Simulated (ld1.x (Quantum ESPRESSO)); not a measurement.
## What one change does to a pseudopotential (Po, TM)

```
Element                 : Po (Z = 84)
Generator               : ld1.x (Quantum ESPRESSO) 7.5
Type                    : norm-conserving Troullier–Martins (Kleinman–Bylander form)
Functional              : BLYP
Relativity              : scalar-relativistic
Frozen core             : [Xe] 4f14
Valence charge          : 16
Reference configuration : 5d10 6s1.5 6p4.5
Partial waves           : 6s (bound): rc 1.35 bohr; 6p (bound): rc 2.35 bohr; 5d (bound): rc 1.70 bohr
Local potential         : all-electron potential smoothed inside 1.55 bohr (lloc = -2)
Core correction         : Bessel-smoothed model core inside 1.15 bohr
```

All-electron outer shells of the reference configuration (BLYP, scalar-relativistic, ld1.x):

```tsv
shell	level (eV)	outermost node (bohr)	outermost maximum (bohr)
5s	-172.60	0.43	0.76
5p	-106.80	0.47	0.83
5d	-33.78	0.50	0.99
6s	-17.30	0.96	1.79
6p	-5.80	1.11	2.27
```

Change: local potential the p channel.

Cutoffs: the cutoffs (Ry, on a coarse ladder) from which the occupation-weighted sum of valence levels, in a spherical-Bessel basis at the reference potential, stays within 10 and 1 mRy of its value at 400 Ry; they do not see the model core or the augmentation charge, which bear on the density cutoff. Errors are all-electron minus pseudo energies relative to the spin-unpolarised reference configuration.

Task: How do hardness, ghosts and transferability respond?

Result: The potential gets neither clearly harder nor softer (110 Ry and 200 Ry → 110 Ry and 200 Ry); the bound ghost in s disappears; of the 7 tests that both files solve, the error grows in 6 and shrinks in 0 by more than 15 % and 0.3 meV (median size 23.8 → 29.6 meV); the range in which the s phases agree widens (upper end -1.1 → 1.9); the range in which the p phases agree widens (upper end 1.3 → 3.4). In the separable form a ghost depends on how the local part lies against the semilocal potential of the channel, so the choice of the local part can create or remove one.

| quantity | base | changed |
| --- | --- | --- |
| cutoff, loose | 110 Ry | 110 Ry |
| cutoff, tight | 200 Ry | 200 Ry |
| bound ghosts | s | none |
| error for 5d10 6s2 6p4, meV [ΔE -5.70 eV] | +3.8 | -6.1 |
| error for 5d10 6s2 6p3, meV [ΔE 3.38 eV] | -11 | -16 |
| error for 5d10 6s2 6p2, meV [ΔE 20.29 eV] | -24 | -30 |
| error for 5d10 6s0 6p6, meV [ΔE 17.64 eV] | -58 | -79 |
| error for 5d10 6s2 6p0, meV [ΔE 80.48 eV] | -57 | -92 |
| error for 5d10 6s2 6p3.5, meV [ΔE -2.09 eV] | -3.5 | -10 |
| error for 5d9 6s2 6p5, meV [ΔE 23.58 eV] | +202 | -209 |
| s: phases at 2.56 bohr within 0.05 rad from the reference energy up to (Ry; the scan ends near 5) | -1.1 | 1.9 |
| p: phases at 2.56 bohr within 0.05 rad from the reference energy up to (Ry; the scan ends near 5) | 1.3 | 3.4 |
| d: phases at 2.56 bohr within 0.05 rad from the reference energy up to (Ry; the scan ends near 5) | 1.3 | -0.1 |

 A true bound ghost makes a file unfit for plane-wave use even where its test errors are small: the radial tests pick states by their node count and pass the ghost by.

Of two timed runs behind this, the shorter took 2.4 s of wall time and the longer 2.5 s, on one thread (processor not recorded).
